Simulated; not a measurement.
Species: Rn19+. Configuration: [Kr] 4d10 4f14 5s2 5p5 (the NIST ground configuration).

Calculated with a radial shooting solver on a logarithmic mesh with Libxc functionals: Dirac Kohn-Sham, RPBE, spin-unpolarised, spherical densities, finite nucleus; open shells fill j = l - 1/2 first; Fermi nuclear charge, rms radius 5.6915 fm.

Energy parts (eV):
| part | energy |
|---|---|
| total | -639071.77 |
| kinetic | 757686.58 |
| electron-nucleus | -1599845.20 |
| Hartree | 214215.53 |
| exchange-correlation | -11128.68 |

Orbitals (lengths in bohr, moments of r in powers of bohr; <r^-3> diverges for s and p1/2; r(90%) holds 90 % of the orbital's charge):
orbital  occ.  eigenvalue (eV)  <r^-3>  r(90%)      <r^2>
1s1/2       2        -98789.25       -  0.0277  0.0003154
2s1/2       2        -18323.94       -  0.0984   0.004697
2p1/2       2        -17655.57       -  0.0857   0.003277
2p3/2       4        -14904.65   27710  0.0982   0.004450
3s1/2       2        -4808.388       -   0.239    0.03035
3p1/2       2        -4503.403       -   0.231    0.02743
3p3/2       4        -3880.322    6686   0.255    0.03365
3d3/2       4        -3382.864    1181   0.229    0.02547
3d5/2       6        -3252.231   942.9   0.236    0.02715
4s1/2       2        -1457.371       -   0.509     0.1427
4p1/2       2        -1322.289       -   0.515     0.1434
4p3/2       4        -1164.412    1709   0.563     0.1722
4d3/2       4        -944.9720   279.2   0.577     0.1744
4d5/2       6        -915.3109   217.7   0.592     0.1837
4f5/2       6        -628.3563   51.45   0.615     0.1832
4f7/2       8        -621.0239   48.60   0.623     0.1879
5s1/2       2        -583.1618       -    1.02     0.5873
5p1/2       2        -530.4115       -    1.06     0.6306
5p3/2       3        -489.5546   452.6    1.14     0.7312

The highest occupied level is 5p3/2 at -489.55 eV. Summed over all electrons, <r^2> = 10.84 bohr^2, which gives a Langevin (diamagnetic) susceptibility term of -8.59 x 10^-6 cm^3/mol. The electron density at the nucleus is 3.764e+06 e/bohr^3. The density falls to 0.001 e/bohr^3 at r = 1.75 bohr.

Run time: the run behind this needed 0.19 s on one thread (processor not recorded).
